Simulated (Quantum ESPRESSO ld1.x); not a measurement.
Results of a calculation; reference values are marked as such.
Species: Md. Configuration: [Rn] 5f13 7s2. Code: ld1.x of Quantum ESPRESSO 7.5. Model: scalar-relativistic Kohn-Sham, PBEsol, spin-unpolarised, spherical densities, point nucleus.

X-ray form factor f0, the Fourier transform of the density (f0(0) = 101):

| sin(theta)/lambda (1/angstrom) | f0 (electrons) |
|---|---|
| 0.05 | 99.516 |
| 0.1 | 95.902 |
| 0.15 | 91.399 |
| 0.2 | 86.583 |
| 0.25 | 81.694 |
| 0.3 | 76.923 |
| 0.4 | 68.276 |
| 0.5 | 61.101 |
| 0.6 | 55.222 |
| 0.8 | 46.205 |
| 1 | 39.596 |
| 1.25 | 33.345 |
| 1.5 | 28.326 |
| 2 | 20.622 |

Run time: the calculation behind this needed 1.9 s on one thread (processor not recorded).
